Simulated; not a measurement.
Reaction (formal exchange of groups at a B–Sb bond): `[BH2][SbH][SiH3]` + `CCOC(F)F` → `BCOC(F)F` + `[CH3][SbH][SiH3]`

Computed with an electronic-structure code on PBE0-D4/def2-TZVP structures; ΔE is electronic, products minus reactants. CCSD(T)/CBS adds triple-zeta CCSD(T) − MP2 to the extrapolated MP2 energy (def2 sets, frozen cores). Functionals use def2-TZVPP. Elements past krypton have def2 core potentials. For Sb outer-core shells are correlated without core-valence functions, which leaves a few kJ/mol of doubt a bond. Each species was taken in one conformer, which may not be the lowest.

| level | ΔE (kJ/mol) |
| --- | --- |
| BHLYP-D4 | 14.6 |
| B2PLYP | 15.5 |

Question: What does CCSD(T)/CBS give? (Estimate.)

Answer: the program gave: +17.4 kJ/mol. The listed levels differ from it by -2.8, -1.9 kJ/mol.

Largest T1 diagnostic among the species: 0.015.

Leaving LDA and LC-ωPBE aside and taking each functional with its dispersion term where it has one, the values, not all of them listed here, spread over 14.3 kJ/mol, from BLYP-D4 to PBE-QIDH. At CCSD(T), def2-SVP lies +15.0 kJ/mol from the extrapolated value and def2-TZVPP +2.2 kJ/mol.

CCSD(T)/CBS has its own doubt, a few kJ/mol and more with outer-core shells, so smaller differences from it don't rank the levels.

Wall-clock times of runs on species here (9 to 12 atoms): BLYP-D4/def2-TZVPP single point (4 runs), 1.4 to 2.4 s each; CCSD(T)/def2-TZVPP single point (4 runs), 77 s to 6.8 min each. They ran on 2 to 4 threads of Arm Neoverse V1 or Arm Neoverse V2 (where recorded). Some hosts were shared with other jobs. The program was a development build.
